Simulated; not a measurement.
CH₂F₃Ga⁺, that is GaH2(CF3) with one electron fewer. Charge 1, multiplicity 2. Geometry r2SCAN-D4/def2-SVP, that of the neutral singlet; atoms count from 1.

```xyz
7

Ga   -0.189    0.788   -0.840
H     1.039    1.209   -1.698
H    -1.654    1.267   -1.058
C     0.141   -0.541    0.637
F     1.368   -0.451    1.195
F     0.044   -1.795    0.113
F    -0.749   -0.478    1.651
```

(1) Estimate the Mulliken populations from the PBE0/def2-TZVP orbitals of the program.

(2) Where does the spin sit?

(3) And the Mayer bond orders between bonded heavy atoms (over 0.3)?

## Answers

(1) 
| atom | charge (e) | spin (α − β) |
| --- | --- | --- |
| Ga1 | 0.47 | 0.14 |
| H2 | 0.09 | 0.08 |
| H3 | 0.09 | 0.08 |
| C4 | 0.43 | 0.34 |
| F5 | -0.03 | 0.12 |
| F6 | -0.03 | 0.12 |
| F7 | -0.02 | 0.12 |
Mulliken values and Mayer orders depend strongly on the basis.

(2) Summed by element: Ga 0.14, H 0.16, C 0.34, F 0.35, of 1 unpaired in all. Largest on single atoms: C4 0.34, Ga1 0.14, F6 0.12.

(3) Ga1–C4 0.53 (2.01 Å); C4–F5 1.22 (1.35 Å); C4–F6 1.19 (1.36 Å); C4–F7 1.22 (1.35 Å).
